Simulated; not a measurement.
Consider the redistribution: `C[SiH](N)O[SiH3]` + `C[O][InH][O]C` → `CO[SiH](N)O[SiH3]` + `C[O][InH][CH3]`.

Isolated molecules relaxed with PBE0-D4/def2-TZVP; ΔE leaves out vibrations. CBS: MP2 limit from def2 TZ/QZ plus the TZ coupled-cluster correction, frozen cores. Functionals use def2-TZVPP. B3LYP here is the variant with VWN-RPA as its local correlation; programs differ in this. def2 core potentials past Kr. For In outer-core shells are correlated without core-valence functions, which leaves a few kJ/mol of doubt a bond. One conformer a species, not always the lowest.

Problem. Is it downhill or uphill in electronic energy at CCSD(T)/CBS, and by how much? (An estimate is asked.)

Solution. Computed: Downhill: ΔE = -70.2 kJ/mol.

Problem. What do these levels give: r2SCAN-D4, B3LYP, CCSD/def2-TZVPP, CCSD(T)/def2-TZVPP, HF/def2-QZVPP, SCS-MP2/def2-QZVPP? (An estimate is asked.)

Solution. The program gave: r2SCAN-D4 -68.6, B3LYP -70.2, CCSD/def2-TZVPP -76.9, CCSD(T)/def2-TZVPP -74.6, HF/def2-QZVPP -79.8, SCS-MP2/def2-QZVPP -72.3 kJ/mol.

Largest T1 diagnostic among the species: 0.017.

From PBE to PBE0 (25 % exact exchange), in def2-TZVPP and without D4, ΔE moves by −7.6 kJ/mol. In def2-TZVPP, CCSD(T) changes the Hartree–Fock value by +5.0 kJ/mol (the triples alone add +2.3 kJ/mol) and MP2 changes it by +3.5 kJ/mol.

Wall times of runs on species here (11 to 15 atoms): PBE0-D4/def2-TZVPP single point (4 runs), 1.9 to 3.5 s each on 2 to 4 threads, plus one NVIDIA H100 GPU for 2 of the runs; PBE0-D4/def2-TZVP vibrational analysis (2 runs), 2.1 to 3.9 min each on 4 threads. They ran on various AMD EPYC and Arm Neoverse processors. The hosts and some GPUs were shared, so the times are rough. The program was a development build.
